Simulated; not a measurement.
Excited configurations of the radium ion Ra+: one electron is placed in a higher orbital outside [Rn]. The ground configuration is [Rn] 7s1. Calculated with a radial shooting solver on a logarithmic mesh with Libxc functionals: scalar-relativistic Kohn-Sham, PBE, spin-polarised, spherical densities, finite nucleus; open shells are filled with parallel spins first (spin-orbit coupling, left out, can overturn this in heavy ions); Fermi nuclear charge, rms radius 5.7211 fm. Excitation = E - E(ground); binding = E(ion) - E, where the ion is the core of charge +2; n* = 2/sqrt(2 binding) in atomic units, and the quantum defect is n - n*.

outer orbital  excitation (eV)  binding (eV)     n*  quantum defect  eigenvalue (eV)
5f                       5.509         4.782  3.373           1.627           -2.388
6d                       1.637         8.655  2.508           3.492           -5.767
6f                       6.893         3.399  4.002           1.998           -2.497
7p                       3.070         7.222  2.745           4.255           -5.594
7d                       5.863         4.429  3.505           3.495           -3.411
7f                       7.996         2.296  4.869           2.131           -1.785

The Delta-SCF ionisation energy is 10.292 eV (NIST Atomic Spectra Database: 10.147 eV, measured). Self-interaction in the functional shifts the binding energies and quantum defects, so they are the method's values and not measured ones.

Time and hardware: 8 timed runs behind this needed 0.22 to 0.35 s of wall time each (median 0.27 s), on one thread (processor not recorded).
